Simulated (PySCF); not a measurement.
ClLi, charge +2, singlet, geometry from GFN2-xTB of the parent state (such geometries of metal compounds can be far from the true shape) (a state made from the parent by changing its charge). The closed-shell singlet set here is an excited state: the ion is roughly Li⁺ next to Cl⁺, whose open 3p shell favours a triplet.

PySCF was given this input:
```python
from pyscf import gto, scf, dft

mol = gto.Mole()
mol.atom = '''
    Li   -0.000000   -0.000000   -1.663114
    Cl    0.000000    0.000000    0.293491
'''
mol.basis = 'aug-cc-pvdz'
mol.charge = 2
mol.spin = 0
mol.verbose = 3
mol.build()

mf = dft.RKS(mol)
mf.xc = 'm062x'
mf.kernel()
```

Problem. What does this run give for the Mulliken (on the basis functions themselves) charges in atom order, HOMO-LUMO gap, HOMO energy, nuclear repulsion energy, number of basis functions?

Solution. 
The Mulliken (on the basis functions themselves) charges in atom order comes out as Li1 0.75, Cl2 1.25 and the HOMO-LUMO gap comes out as 4.80 eV. The HOMO energy is -28.96 eV, the nuclear repulsion energy comes out as 13.7933 Eh and the number of basis functions is 50.
